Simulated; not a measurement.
Basis sets compared for trans-ReH(PMe2Ph)(CO)4 (C12H12O4PRe). The state is a singlet with charge 0. Geometry PBE-D4/def2-SVP. The program on 2 threads of AMD EPYC 7R13 on a shared host and a share (18 GiB) of an NVIDIA H100 80GB HBM3; times are rough, and most runs start from earlier orbitals.

```xyz
30

C     1.5165    0.9321   -1.6079
C     1.2704    1.6696    1.1616
C    -1.0222    0.6801   -0.2730
C    -1.9751   -0.3392   -0.0937
C    -3.3417   -0.0813   -0.2846
C    -3.7703    1.2006   -0.6573
C    -2.8273    2.2258   -0.8393
C    -1.4632    1.9675   -0.6486
C     2.7558   -1.2761    2.0392
C     0.3444   -2.9105   -0.6720
C     0.0949   -2.1652    2.0688
C     2.9937   -1.9888   -0.6556
O     3.5163   -0.9428    2.8520
O    -0.2854   -3.5358   -1.4218
O    -0.6816   -2.3532    2.9121
O     3.8898   -2.0608   -1.3916
P     0.7782    0.3366   -0.0210
Re    1.4835   -1.9327    0.6485
H     2.0145   -3.5037    1.1177
H     1.2035    1.9657   -1.8550
H     2.6200    0.8923   -1.5218
H     1.2040    0.2502   -2.4221
H     2.3702    1.6398    1.2901
H     0.9683    2.6760    0.8106
H     0.7977    1.4662    2.1418
H    -1.6432   -1.3451    0.1984
H    -4.0736   -0.8903   -0.1400
H    -4.8416    1.4039   -0.8071
H    -3.1570    3.2344   -1.1320
H    -0.7395    2.7846   -0.7962
```

In the def2 sets Re takes a core potential; there is no spin–orbit coupling. Single mean-field runs in def2-TZVP are fitted with def2-universal-jkfit. The restricted singlet is unstable towards broken spin symmetry in Hartree–Fock (as tested in another run); at PBE-D4/def2-SVP, PBE-D4/def2-TZVP, PBE0-D4/def2-SVP, PBE0-D4/def2-TZVP this wasn't settled. No other spin state of charge 0 was run. Another isomer (singlet) lies 0.16 eV lower at PBE0-D4/def2-TZVP; other spin states weren't run for this one.

Binding counts from free atoms (C triplet, O triplet, P quartet, Re sextet, H doublet) in the same basis, without a counterpoise term.

```csv
level,functions,energy (Eh),HOMO (eV),LUMO (eV),binding per atom (eV),wall time
PBE-D4/def2-SVP,334,-1183.5881,-5.74,-2.12,5.21,12 s
PBE0-D4/def2-SVP,334,-1183.5602,-6.79,-1.26,5.03,15 s
```

Estimate the rows for PBE-D4/def2-TZVP (with forces), PBE0-D4/def2-TZVP.


```json
{"level": "PBE-D4/def2-TZVP (with forces)", "functions": "645", "energy (Eh)": "-1184.5865", "HOMO (eV)": "-5.82", "LUMO (eV)": "-2.24", "binding per atom (eV)": "5.16", "wall time": "11 s"}
{"level": "PBE0-D4/def2-TZVP", "functions": "645", "energy (Eh)": "-1184.5548", "HOMO (eV)": "-6.80", "LUMO (eV)": "-1.34", "binding per atom (eV)": "4.99", "wall time": "12 s"}
```
